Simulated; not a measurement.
Saddle point of CH₆GeO₂, closed shell (CH₆GeO₂ ([CH3][O][GeH2][OH]) → GeH₂O ([O][GeH2]) + CH₄O ([CH3][OH]) (still joined by a long Ge–O bond); bonds formed: O2–H5; bonds broken: O4–H5; bonds weakened to dative contacts: Ge1–O2), PBE0-D4/def2-TZVP structure:

```json
{"atom": "Ge1", "x (Å)": "-1.0601", "y (Å)": "1.1825", "z (Å)": "-0.1495"}
{"atom": "O2", "x (Å)": "0.5506", "y (Å)": "0.1611", "z (Å)": "0.4745"}
{"atom": "C3", "x (Å)": "0.7439", "y (Å)": "-1.2258", "z (Å)": "0.2160"}
{"atom": "O4", "x (Å)": "0.1186", "y (Å)": "1.8251", "z (Å)": "-1.1729"}
{"atom": "H5", "x (Å)": "0.8591", "y (Å)": "0.8067", "z (Å)": "-0.3356"}
{"atom": "H6", "x (Å)": "-1.5702", "y (Å)": "1.9241", "z (Å)": "1.0987"}
{"atom": "H7", "x (Å)": "-2.0338", "y (Å)": "0.0757", "z (Å)": "-0.6111"}
{"atom": "H8", "x (Å)": "0.3895", "y (Å)": "-1.4954", "z (Å)": "-0.7832"}
{"atom": "H9", "x (Å)": "0.1955", "y (Å)": "-1.7980", "z (Å)": "0.9636"}
{"atom": "H10", "x (Å)": "1.8068", "y (Å)": "-1.4560", "z (Å)": "0.2996"}
```

Energies are electronic, without zero-point energy. Barriers and step energies count from the start structure reached by relaxing down the imaginary mode; all methods use the PBE0-D4 structures, on which another method's saddle can fall below an end. Program: an electronic-structure code. Basis: def2-TZVPP, with def2-QZVPP for the basis limit. Cores are frozen in the correlated methods. Filled d shells of the heavier atoms are correlated. The def2 sets are not built for correlating such inner shells, so the correlated values are less sure here. B3LYP uses VWN-RPA correlation. Extrapolation: Hartree–Fock as exp(−7.88 √X), correlation as X^−2.97.

| method | barrier (kJ/mol) | step energy (kJ/mol) |
| --- | --- | --- |
| SPW92 | 156.2 | 166.0 |
| PBE-D4 | 165.9 | 161.6 |
| BLYP-D4 | 170.4 | 158.6 |
| r2SCAN-D4 | 183.4 | 178.1 |
| B97M-V | 194.0 | 179.9 |
| PBE0-D4 | 189.2 | 183.8 |
| B3LYP-D4 | ? | 177.6 |
| r2SCAN0-D4 | ? | 193.4 |
| BHLYP-D4 | 214.4 | 200.9 |
| CAM-B3LYP-D4 | 196.0 | 187.5 |
| wB97X-V | 199.1 | 190.6 |
| wB97M-V | 194.9 | 185.9 |
| B2PLYP | 189.7 | 178.7 |
| PBE-QIDH | ? | 192.7 |
| RPA on PBE | 189.9 | 180.1 |
| HF | 251.6 | 226.3 |
| MP2 | 189.7 | 183.4 |
| CCSD | 206.9 | 196.0 |
| CCSD(T) | 195.6 | 186.9 |

(1) Fill in the withheld barriers. (Judge from chemistry; the value comes from the calculation.)

No T1 diagnostic of these runs exceeds 0.017.

Results:

(1) The calculation gives: r2SCAN0-D4 199.3; PBE-QIDH 198.7; B3LYP-D4 189.0 kJ/mol. Each is the energy of the saddle less that of the start structure, by the same method.

For comparison, the barrier by CCSD(T) at an estimated basis limit (MP2 extrapolated from triple and quadruple zeta, plus CCSD(T) − MP2 in triple zeta) is 192.3 kJ/mol.

Labels in which every atom is bracketed show which atoms are joined, not bond orders.

For scale, one of the runs: CCSD(T)/def2-TZVPP, 225 basis functions, launched by `dft run in.yaml --threads 4 --pin off --events-out ev --progress --plain --max-ram 9574MiB`. Hardware: 4 CPU threads of an Intel Xeon, shared host. Wall time 3 min; peak host memory 3.9 GiB.
